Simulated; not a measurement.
Values are calculated unless marked as measured or tabulated.
Question: Species: Po V. Configuration: [Hg] (the NIST ground configuration). Code: a radial shooting solver on a logarithmic mesh with Libxc functionals. Model: scalar-relativistic Kohn-Sham, SOGGA, spin-polarised, spherical densities, finite nucleus; Fermi nuclear charge, rms radius 5.5628 fm. Some entries of the table are withheld. Estimate them.

orbital,occ.,eigenvalue (eV),r(max) (bohr),<r^2> (bohr^2)
1s,2,(1),0.009484,(2)
2s,2,-16860.20,0.05527,0.005077
2p,6,-14396.29,0.04623,0.004360
3s,2,-4122.924,0.1559,0.03260
3p,6,-3421.076,0.1565,0.03397
3d,10,-2724.969,0.1275,0.02815
4s,2,-989.8516,0.3497,0.1546
4p,6,-759.7923,0.3697,0.1776
4d,10,-499.6696,0.3749,0.1979
4f,14,-214.0496,0.3345,0.2189
5s,2,-212.3930,0.7528,0.7325
5p,6,-146.7502,0.8390,0.9511
5d,10,-73.4111,0.9954,1.529
6s,2,-53.7735,1.718,3.935

Answer: 
(1) 1s eigenvalue (eV): -93220.16
(2) 1s <r^2> (bohr^2): 0.0003358

Run time: the calculation behind this took 0.36 s of wall time on one thread (processor not recorded).
